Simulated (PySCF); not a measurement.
# Electron correlation in Bk⁸⁴⁺ (berkelium, charge +84)

Starting occupation: [Ne] 3s2 3p1, 3p1/2 with m_j = +1/2. Calculation: PySCF 2.14, in an uncontracted even-tempered set (17 s from 36 bohr⁻², ratio 2.4; 15 p from 47 bohr⁻², ratio 2.4; 4 d from 150 bohr⁻², ratio 2.6; 4 f from 230 bohr⁻², ratio 2.6); X2C-1e with screened-nucleus spin-orbit coupling, Gaussian nucleus. Frozen: 1s2; 11 electrons correlated; the 50 highest virtual spinors left out.

MP2 pair energies summed by pair of shells (mhartree):

| pair | energy | share (%) |
| --- | --- | --- |
| 2p1/2-2p3/2 | -104.39 | 19.4 |
| 2p3/2-2p3/2 | -104.13 | 19.4 |
| 2p3/2-3s1/2 | -52.17 | 9.7 |
| 2p3/2-2s1/2 | -48.70 | 9.1 |
| 3s1/2-3s1/2 | -45.82 | 8.5 |
| 3p1/2-3s1/2 | -43.06 | 8.0 |
| 2p1/2-2s1/2 | -27.97 | 5.2 |
| 2p3/2-3p1/2 | -26.65 | 5.0 |
| 2p1/2-2p1/2 | -25.40 | 4.7 |
| 2p1/2-3s1/2 | -18.66 | 3.5 |
| 2s1/2-2s1/2 | -14.29 | 2.7 |
| 2s1/2-3s1/2 | -10.73 | 2.0 |
| 2p1/2-3p1/2 | -8.88 | 1.7 |
| 2s1/2-3p1/2 | -6.85 | 1.3 |

Total MP2 correlation energy: -537.70 mhartree.

At this charge the one-electron X2C treatment keeps the bare 1/r₁₂, with no two-electron picture change or Breit term. The effect here is smaller than on the frozen 1s shell.
